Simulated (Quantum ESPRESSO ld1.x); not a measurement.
Input file for ld1.x (Quantum ESPRESSO 7.5):

```
 &input
    zed=95.0,
    iswitch=1,
    rel=2,
    dft='PZ',
    config='[Rn] 5f5',
    rel_dist='energy',
    verbosity='high',
    lsmall=.true.,
    prefix='ld1',
    max_out_wfc=37,
    file_charge='ld1.rho',
 /
```

Command: `OMP_NUM_THREADS=1 ld1.x < ld1.in > ld1.out`

Output (excerpt):

```
     Program LD1 v.7.5 starts

     --------------------------- All-electron run ----------------------------

     dirac relativistic calculation

     atomic number is 95.00
     dft =PZ   lsd =0 sic =0 latt =0  beta=0.20 tr2=1.0E-14
     Exchange-correlation= PZ
                           (   1   1   0   0   0   0   0)
     mesh =2145 r(mesh) =  99.29777 a.u. xmin = -8.00 dx = 0.00800
     1 Ry =  13.60569312 eV, c = 137.03599908

     n l j   nl                  e(Ry)          e(Ha)          e(eV)
     Spin orbit split results
     1 0 0.5 1S 1( 2.00)   -9208.571689643   -4604.285844822-125289.0005104
     2 0 0.5 2S 1( 2.00)   -1743.593388146    -871.796694073 -23722.7965704
     2 1 0.5 2P 1( 2.00)   -1682.952184708    -841.476092354 -22897.7309658
     2 1 1.5 2P 1( 4.00)   -1352.629555035    -676.314777517 -18403.4626349
     3 0 0.5 3S 1( 2.00)    -447.002102813    -223.501051406  -6081.7734362
     3 1 0.5 3P 1( 2.00)    -419.482405302    -209.741202651  -5707.3488770
     3 1 1.5 3P 1( 4.00)    -342.729471619    -171.364735810  -4663.0720151
     4 0 0.5 4S 1( 2.00)    -118.315118030     -59.157559015  -1609.7591877
     4 1 0.5 4P 1( 2.00)    -105.821744395     -52.910872198  -1439.7781800
     4 1 1.5 4P 1( 4.00)     -85.463449151     -42.731724576  -1162.7894624
     3 2 1.5 3D 1( 4.00)    -299.766439833    -149.883219916  -4078.5301889
     3 2 2.5 3D 1( 6.00)    -284.485320351    -142.242660175  -3870.6199667
     5 0 0.5 5S 1( 2.00)     -29.119757404     -14.559878702   -396.1944831
     5 1 0.5 5P 1( 2.00)     -24.141540631     -12.070770315   -328.4623933
     5 1 1.5 5P 1( 4.00)     -19.089642221      -9.544821111   -259.7278139
     4 2 1.5 4D 1( 4.00)     -65.760934185     -32.880467092   -894.7230900
     4 2 2.5 4D 1( 6.00)     -62.060102307     -31.030051153   -844.3707072
     6 0 0.5 6S 1( 2.00)      -6.759844354      -3.379922177    -91.9723678
     5 2 1.5 5D 1( 4.00)     -11.822617518      -5.911308759   -160.8549059
     5 2 2.5 5D 1( 6.00)     -11.066644657      -5.533322329   -150.5693711
     4 3 2.5 4F 1( 6.00)     -36.102546589     -18.051273295   -491.2001699
     4 3 3.5 4F 1( 8.00)     -35.111108133     -17.555554067   -477.7109625
     6 1 0.5 6P 1( 2.00)      -5.245910137      -2.622955068    -71.3742435
     6 1 1.5 6P 1( 4.00)      -4.341886588      -2.170943294    -59.0743765
     5 3 2.5 5F 1( 5.00)      -3.312133491      -1.656066745    -45.0638719
     5 3 3.5 5F 1( 0.00)      -3.210953288      -1.605476644    -43.6872451
     Averaged results
     1 0     1S 1( 2.00)   -9208.571689643   -4604.285844822-125289.0005104
     2 0     2S 1( 2.00)   -1743.593388146    -871.796694073 -23722.7965704
     2 1     2P 1( 6.00)   -1462.737098259    -731.368549130 -19901.5520785
     3 0     3S 1( 2.00)    -447.002102813    -223.501051406  -6081.7734362
     3 1     3P 1( 6.00)    -368.313782847    -184.156891423  -5011.1643024
     4 0     4S 1( 2.00)    -118.315118030     -59.157559015  -1609.7591877
     4 1     4P 1( 6.00)     -92.249547566     -46.124773783  -1255.1190349
     3 2     3D 1(10.00)    -290.597768144    -145.298884072  -3953.7840556
     5 0     5S 1( 2.00)     -29.119757404     -14.559878702   -396.1944831
     5 1     5P 1( 6.00)     -20.773608358     -10.386804179   -282.6393404
     4 2     4D 1(10.00)     -63.540435058     -31.770217529   -864.5116603
     6 0     6S 1( 2.00)      -6.759844354      -3.379922177    -91.9723678
     5 2     5D 1(10.00)     -11.369033801      -5.684516901   -154.6835850
     4 3     4F 1(14.00)     -35.536010329     -17.768005164   -483.4920513
     6 1     6P 1( 6.00)      -4.643227771      -2.321613885    -63.1743321
     5 3     5F 1( 5.00)      -3.254316232      -1.627158116    -44.2772280

     final scf error:  6.9E-15 reached in  35 iterations

     Etot =  -61006.150100 Ry,  -30503.075050 Ha, -830030.956877 eV

     Ekin =   76289.621707 Ry,   38144.810854 Ha, 1037973.181420 eV
     Encl = -158673.078314 Ry,  -79336.539157 Ha,-2158857.210420 eV
     Eh   =   22360.902777 Ry,   11180.451389 Ha,  304235.581144 eV
     Exc  =    -983.596271 Ry,    -491.798136 Ha,  -13382.509021 eV

     normalization and overlap integrals

     s(1S/1S) =  1.000000  <r> =   0.0130  <r2> =    0.0002  r(max) =   0.0076
     LC norm =  0.86234004 + SC norm =  0.13765996 =  1.00000000
     s(2S/2S) =  1.000000  <r> =   0.0537  <r2> =    0.0035  r(max) =   0.0459
     LC norm =  0.96736055 + SC norm =  0.03263945 =  1.00000000
     s(2P/2P) =  1.000000  <r> =   0.0433  <r2> =    0.0024  r(max) =   0.0333
     LC norm =  0.96723575 + SC norm =  0.03276425 =  1.00000000
     s(2P/2P) =  1.000000  <r> =   0.0540  <r2> =    0.0036  r(max) =   0.0420
     LC norm =  0.97268933 + SC norm =  0.02731067 =  1.00000000
     s(3S/3S) =  1.000000  <r> =   0.1402  <r2> =    0.0227  r(max) =   0.1308
     LC norm =  0.98875081 + SC norm =  0.01124919 =  1.00000000
     s(3P/3P) =  1.000000  <r> =   0.1314  <r2> =    0.0203  r(max) =   0.1208
     LC norm =  0.98879517 + SC norm =  0.01120483 =  1.00000000
     s(3P/3P) =  1.000000  <r> =   0.1506  <r2> =    0.0264  r(max) =   0.1395
     LC norm =  0.99040665 + SC norm =  0.00959335 =  1.00000000
     s(4S/4S) =  1.000000  <r> =   0.3038  <r2> =    0.1043  r(max) =   0.2912
     LC norm =  0.99586276 + SC norm =  0.00413724 =  1.00000000
     s(4P/4P) =  1.000000  <r> =   0.3015  <r2> =    0.1037  r(max) =   0.2865
     LC norm =  0.99596562 + SC norm =  0.00403438 =  1.00000000
     s(4P/4P) =  1.000000  <r> =   0.3390  <r2> =    0.1306  r(max) =   0.3205
     LC norm =  0.99659183 + SC norm =  0.00340817 =  1.00000000
     s(3D/3D) =  1.000000  <r> =   0.1296  <r2> =    0.0197  r(max) =   0.1071
     LC norm =  0.99050689 + SC norm =  0.00949311 =  1.00000000
     s(3D/3D) =  1.000000  <r> =   0.1351  <r2> =    0.0213  r(max) =   0.1115
     LC norm =  0.99090037 + SC norm =  0.00909963 =  1.00000000
     s(5S/5S) =  1.000000  <r> =   0.6257  <r2> =    0.4379  r(max) =   0.5982
     LC norm =  0.99861829 + SC norm =  0.00138171 =  1.00000000
     s(5P/5P) =  1.000000  <r> =   0.6482  <r2> =    0.4721  r(max) =   0.6127
     LC norm =  0.99871741 + SC norm =  0.00128259 =  1.00000000
     s(5P/5P) =  1.000000  <r> =   0.7279  <r2> =    0.5947  r(max) =   0.6853
     LC norm =  0.99894020 + SC norm =  0.00105980 =  1.00000000
     s(4D/4D) =  1.000000  <r> =   0.3343  <r2> =    0.1288  r(max) =   0.3079
     LC norm =  0.99680036 + SC norm =  0.00319964 =  1.00000000
     s(4D/4D) =  1.000000  <r> =   0.3453  <r2> =    0.1372  r(max) =   0.3179
     LC norm =  0.99694840 + SC norm =  0.00305160 =  1.00000000
     s(6S/6S) =  1.000000  <r> =   1.3521  <r2> =    2.0371  r(max) =   1.2487
     LC norm =  0.99964734 + SC norm =  0.00035266 =  1.00000000
     s(5D/5D) =  1.000000  <r> =   0.8053  <r2> =    0.7363  r(max) =   0.7306
     LC norm =  0.99914040 + SC norm =  0.00085960 =  1.00000000
     s(5D/5D) =  1.000000  <r> =   0.8328  <r2> =    0.7872  r(max) =   0.7544
     LC norm =  0.99918921 + SC norm =  0.00081079 =  1.00000000
     s(4F/4F) =  1.000000  <r> =   0.3314  <r2> =    0.1282  r(max) =   0.2688
     LC norm =  0.99728783 + SC norm =  0.00271217 =  1.00000000
     s(4F/4F) =  1.000000  <r> =   0.3367  <r2> =    0.1322  r(max) =   0.2731
     LC norm =  0.99734830 + SC norm =  0.00265170 =  1.00000000
     s(6P/6P) =  1.000000  <r> =   1.4873  <r2> =    2.4738  r(max) =   1.3527
     LC norm =  0.99970956 + SC norm =  0.00029044 =  1.00000000
     s(6P/6P) =  1.000000  <r> =   1.6929  <r2> =    3.1999  r(max) =   1.5374
     LC norm =  0.99977409 + SC norm =  0.00022591 =  1.00000000
     s(5F/5F) =  1.000000  <r> =   1.1785  <r2> =    1.6535  r(max) =   0.9288
     LC norm =  0.99957714 + SC norm =  0.00042286 =  1.00000000
     s(5F/5F) =  1.000000  <r> =   1.2046  <r2> =    1.7287  r(max) =   0.9513
     LC norm =  0.99959370 + SC norm =  0.00040630 =  1.00000000

     LC charge = 90.18803260 + SC charge =  0.81196740 = 91.00000000

     ------------------------ End of All-electron run ------------------------
```

Run on one thread of a shared host, so times are rough (Intel(R) Xeon(R) Processor @ 2.60GHz): 0.79 s of CPU time, 0.82 s wall, 35 iterations on 2145 mesh points.
